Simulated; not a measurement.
The numbers below are computed, except where a source is named.
Kinetic energies: the exact non-interacting value of the Kohn-Sham orbitals and orbital-free approximations, as 100 (|E| - |E exact|)/|E exact|, negative where the magnitude is too small. Species: Br7+ [Ar] 3d10; Mc [Rn] 5f14 6d10 7s2 7p3; As3+ [Ar] 3d10 4s2. Code: a radial shooting solver on a logarithmic mesh with Libxc functionals. Model: non-relativistic Kohn-Sham, exchange-only B88, spin-polarised, spherical densities, point nucleus. Every spin shell is full or empty, so the densities are truly spherical. Functionals are evaluated on that one density, not self-consistently.

| functional | Br7+ | Mc | As3+ |
|---|---|---|---|
| exact (hartree) | 2559.41 | 43584.2 | 2232.37 |
| Thomas-Fermi | -5.97 | -4.10 | -6.10 |
| von Weizsacker | -52.88 | -68.68 | -52.17 |
| LC94 | +0.01 | +0.04 | -0.03 |
| APBEK | +0.09 | +0.05 | +0.05 |
| Thakkar | -0.49 | -0.88 | -0.51 |
| Pearson | -1.13 | -0.74 | -1.17 |
| LKT | +22.27 | +13.89 | +22.57 |
| PG1 | +17.65 | +10.79 | +17.85 |
| DePristo-Kress | -0.10 | -0.21 | -0.13 |
| Ernzerhof | -0.36 | -0.45 | -0.42 |

Run times: 3 timed runs behind this took 0.21 to 0.53 s of wall time each, on one thread (processor not recorded).
